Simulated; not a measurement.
`BB(F)BF` + `CB(N)[SiH3]` → `BCB(N)[SiH3]` + `FBBF`  (formal exchange of groups at a B–B bond)

Isolated molecules relaxed with PBE0-D4/def2-TZVP; ΔE leaves out vibrations. CBS: MP2 limit from def2 TZ/QZ plus the TZ coupled-cluster correction, frozen cores. DFT in def2-TZVPP. B3LYP here is the variant with VWN-RPA as its local correlation; programs differ in this. One conformer a species, not always the lowest.

`BB(F)BF`:

```xyz
8

B     0.784   -0.570   -1.151
B     0.403   -0.230    0.443
F     1.162   -0.651    1.464
B    -0.982    0.722    0.839
F    -2.191    0.179    0.843
H     0.352   -1.544   -1.699
H     1.403    0.195   -1.835
H    -0.931    1.898    1.096
```

`CB(N)[SiH3]`:

Cartesian coordinates in Å:
```
C 1.214 -0.799 0.729
B 0.256 0.193 -0.028
N 0.738 1.407 -0.509
Si -1.700 -0.247 -0.333
H 1.244 -1.770 0.225
H 2.243 -0.435 0.819
H 0.841 -1.003 1.738
H 0.172 2.079 -0.999
H 1.698 1.696 -0.397
H -2.423 -0.467 0.954
H -1.864 -1.496 -1.133
H -2.419 0.842 -1.063
```

`BCB(N)[SiH3]`:

```xyz
14

B     0.220    1.427   -1.450
C     1.007    0.208   -0.939
B    -0.095   -0.436    0.024
N    -1.227   -1.024   -0.536
Si    0.093   -0.363    2.036
H     0.182    2.448   -0.823
H    -0.449    1.349   -2.443
H     1.897    0.456   -0.358
H     1.245   -0.519   -1.722
H    -1.955   -1.453    0.010
H    -1.389   -1.073   -1.530
H    -1.083   -0.952    2.744
H     0.249    1.043    2.505
H     1.305   -1.109    2.482
```

`FBBF`:

Cartesian coordinates in Å:
```
F 1.479 0.756 -0.921
B 0.481 0.707 -0.050
B -0.517 -0.681 0.049
F -0.260 -1.632 0.937
H 0.316 1.699 0.615
H -1.499 -0.849 -0.630
```

```csv
level,ΔE (kJ/mol),difference from CCSD(T)/CBS
LDA (SPW92),-37.1,3.3
revPBE-D4,-34.6,5.8
BLYP-D4,-33.4,7.0
r2SCAN-D4,-35.6,4.8
B97M-V,-29.2,11.2
PBE0-D4,-35.3,5.1
B3LYP-D4,-34.8,5.6
r2SCANh-D4,-36.6,3.8
r2SCAN0-D4,-37.9,2.5
BHLYP-D4,-36.4,4.0
CAM-B3LYP-D4,-35.8,4.6
ωB97X-V,-36.0,4.4
ωB97M-V,-40.5,-0.1
B2PLYP,-37.1,3.3
PBE,-30.1,10.3
revPBE,-27.0,13.4
BLYP,-27.5,12.9
r2SCAN,-34.9,5.5
PBE0,-32.8,7.6
B3LYP,-30.4,10.0
r2SCANh,-35.8,4.6
r2SCAN0,-36.9,3.5
BHLYP,-33.0,7.4
CAM-B3LYP,-33.3,7.1
LC-ωPBE,-34.3,6.1
RPA@PBE/def2-TZVPP,-43.2,-2.8
HF/def2-SVP,-34.0,6.4
MP2/def2-SVP,-51.7,-11.3
CCSD/def2-SVP,-42.7,-2.3
CCSD(T)/def2-SVP,-45.2,-4.8
HF/def2-TZVPP,-32.0,8.4
MP2/def2-TZVPP,-48.4,-8.0
SCS-MP2/def2-TZVPP,-44.7,-4.3
CCSD/def2-TZVPP,-38.6,1.8
CCSD(T)/def2-TZVPP,-41.1,-0.7
HF/def2-QZVPP,-32.5,7.9
MP2/def2-QZVPP,-48.2,-7.8
HF/CBS(def2),-32.6,7.8
MP2/CBS(def2),-47.8,-7.4
CCSD/CBS(def2),-37.9,2.5
CCSD(T)/CBS,-40.4,0
```

Largest T1 diagnostic among the species: 0.014.

From BLYP to BHLYP (50 % exact exchange), in def2-TZVPP and without D4, ΔE moves by −5.5 kJ/mol. At CCSD(T), def2-SVP lies −4.8 kJ/mol from the extrapolated value and def2-TZVPP −0.7 kJ/mol.

CCSD(T)/CBS has its own doubt, a few kJ/mol and more with outer-core shells, so smaller differences from it don't rank the levels.

Wall-clock times of runs on species here (6 to 14 atoms): revPBE-D4/def2-TZVPP single point (4 runs), 1 to 4 s each; PBE0-D4/def2-TZVPP single point (4 runs), 1.3 to 5 s each; r2SCAN-D4/def2-TZVPP single point (4 runs), 2.3 to 9 s each; CCSD(T)/def2-SVP single point (4 runs), 0.7 to 6.5 s each; wB97M-V/def2-TZVPP single point (4 runs), 6 to 21 s each; PBE0-D4/def2-TZVP vibrational analysis (4 runs), 20 s to 3.9 min each. They ran on 2 to 4 threads of various Arm Neoverse and Intel Xeon processors. The hosts were shared, so the times are rough. The program was a development build.
